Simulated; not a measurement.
U2.5+, configuration [Rn] 5f(5/2: 3.5, 7/2: 0) (fractional occupations, a model configuration). Method: Dirac Kohn-Sham, LDA (Slater exchange, Perdew-Wang correlation), spin-unpolarised, spherical densities, finite nucleus; Fermi nuclear charge, rms radius 5.8571 fm; computed with a radial shooting solver on a logarithmic mesh with Libxc functionals.

Unscreened Slater integrals over Kohn-Sham orbitals (eV). Large and small components are both included. Empty in this configuration: 5f7/2.

integral          value
F0(5f5/2,5f5/2)  17.084
F2(5f5/2,5f5/2)  8.3157
F4(5f5/2,5f5/2)  5.3537
F0(5f5/2,6p3/2)  14.334
F2(5f5/2,6p3/2)  6.5405
G2(5f5/2,6p3/2)  4.6625
G4(5f5/2,6p3/2)  3.3811
F0(5f5/2,6p1/2)  15.619
G2(5f5/2,6p1/2)  5.9115
F0(5f5/2,6s1/2)  16.663
G3(5f5/2,6s1/2)  5.5803
F0(5f5/2,5f7/2)  16.848
F2(5f5/2,5f7/2)  8.1875
F4(5f5/2,5f7/2)  5.2664
G2(5f5/2,5f7/2)  8.1794
G4(5f5/2,5f7/2)  5.2623
G6(5f5/2,5f7/2)  3.8332
F0(6p3/2,6p3/2)  13.019
F2(6p3/2,6p3/2)  7.1309
F0(6p3/2,6p1/2)  13.801
G2(6p3/2,6p1/2)  7.1320
F0(6p3/2,6s1/2)  14.373
G1(6p3/2,6s1/2)  8.5070
F0(6p3/2,5f7/2)  14.206
F2(6p3/2,5f7/2)  6.5597
G2(6p3/2,5f7/2)  4.7854
G4(6p3/2,5f7/2)  3.4530
F0(6p1/2,6p1/2)  14.818
F0(6p1/2,6s1/2)  15.587
G1(6p1/2,6s1/2)  10.692
F0(6p1/2,5f7/2)  15.453
G4(6p1/2,5f7/2)  4.2481
F0(6s1/2,6s1/2)  16.529
F0(6s1/2,5f7/2)  16.461
G3(6s1/2,5f7/2)  5.5915
F0(5f7/2,5f7/2)  16.620
F2(5f7/2,5f7/2)  8.0698
F4(5f7/2,5f7/2)  5.1875
F6(5f7/2,5f7/2)  3.7773

Cost: the calculation behind this took 0.17 s on one thread (processor not recorded).
